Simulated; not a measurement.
Values are calculated unless marked as measured or tabulated.
Numerical settings for the rutherfordium ion Rf12+, [Rn] 5f6. Level of theory: Dirac Kohn-Sham, PBE, spin-unpolarised, spherical densities, finite nucleus; open shells fill j = l - 1/2 first; Fermi nuclear charge, rms radius 5.95 fm (estimated from 0.836 A^(1/3) + 0.57 fm) (a radial shooting solver on a logarithmic mesh with Libxc functionals). The defaults (mesh step 0.008 in ln r, mesh end at 40 bohr or more with all orbitals vanishing there, Anderson mixing 0.5 over 9 steps, residual threshold near 1e-9 with the energy settled to 1e-9 hartree or 1e-11 of itself, here a cap of 90 iterations) give E = -38669.356 hartree and 6p3/2 at -212.20 eV in 14 iterations. Run on one thread of a shared host, so times are rough (Arm Neoverse N1): 0.23 s of CPU time, 0.23 s wall, 14 iterations on 2189 mesh points. Changes against that run (0 stands for a change within the tolerance of the run):

setting                    iterations  converged  E (mhartree)  e(6p3/2) (meV)  CPU (s)
mesh step in ln r 0.005            14        yes             0               0     0.36
mesh step in ln r 0.02             14        yes      +0.00365               0     0.11
mesh step in ln r 0.12              4         no      diverged               -     0.02
mesh end (bohr) 3                  14        yes           +10            +138     0.21
mesh end (bohr) 20                 14        yes             0               0     0.23
residual threshold 0.1              9        yes             0          -0.674     0.19
residual threshold 1e-16           90         no             0               0     0.67
mixing 0.05                        19        yes             0               0     0.29
linear mixing, mixing 0.5          31        yes             0               0     0.39
linear mixing, mixing 1            84        yes             0               0      1.1
mixing history 3                   16        yes             0               0     0.25
iteration cap 2                     2         no     +4.62e+04       -8.79e+04     0.05

Settings that end as converged yet miss the energy by more than 1 mhartree: mesh end (bohr) 3 (+0.01 hartree). A mesh that ends early acts as a hard wall.
